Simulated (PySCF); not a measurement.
## Gas-phase XPS of `C=C(C)BC`, computed

Compound: C4H9B.
Bonds: C1–C2 (double), C2–C3, C2–B4, B4–C5. Hydrogens: H6, H7 on C1; H8, H9, H10 on C3; H11 on B4; H12, H13, H14 on C5.

Method: delta-SCF UKS SCAN, pcX-2 on the ionised atom, pcseg-1 elsewhere, spin-free X2C (PySCF 2.14.0). Each binding energy is the total energy of the core-ionised species, with the hole localised on one atom, minus that of the ground state; both are solved self-consistently, so orbital relaxation is included.

Task: List the computed XPS lines with their assignment.

Result: 
```tsv
atom(s)	environment	level	binding energy (eV)	above the level's lowest (eV)	count
C5	sp3 carbon bound to boron	C 1s	289.98	0.00	1
C2	fully substituted alkene carbon	C 1s	290.07	+0.09	1
C1	terminal =CH2 carbon	C 1s	290.23	+0.25	1
C3	allylic carbon	C 1s	290.64	+0.66	1
```

The listed C 1s values span 0.66 eV, from C5 (bonded to 3 H and B) to C3 (bonded to C and 3 H). The widest gap between neighbouring values is 0.41 eV, between 290.23 and 290.64 eV. Summing the Pauling electronegativity differences to the bonded atoms, each weighted by its formal bond order, gives -1.56 for the lowest site and -1.05 for the highest; the largest sum, -0.51, belongs to C2, 0.57 eV below the top.

Task: Which photon energy gives electrons from C 1s of C1 a kinetic energy of 100 eV, and what is their de Broglie wavelength?

Result: hν = 290.23 + 100 = 390.23 eV, recoil neglected; λ = 12.264 Å/√(E/eV) = 1.23 Å.

Task: Give the binding energy of C 1s of C1 in hartree and in kJ/mol.

Result: 290.23 eV = 10.6658 Eh = 28003 kJ/mol.

Not every level is listed. No level of boron is listed. Isolated species at its PBE0-D3(BJ)/def2-SVP geometry (one conformer only).

The values belong to the conformer `[CH2:1]=[C:2]([CH3:3])[BH:4][CH3:5]`: C1–C2–B4–C5 180°.

The PySCF run behind this (14 atoms in its input) took 32 s on one thread of Arm Neoverse V2, with a peak memory of 0.54 GiB. The host was shared with other jobs, which can slow a run.
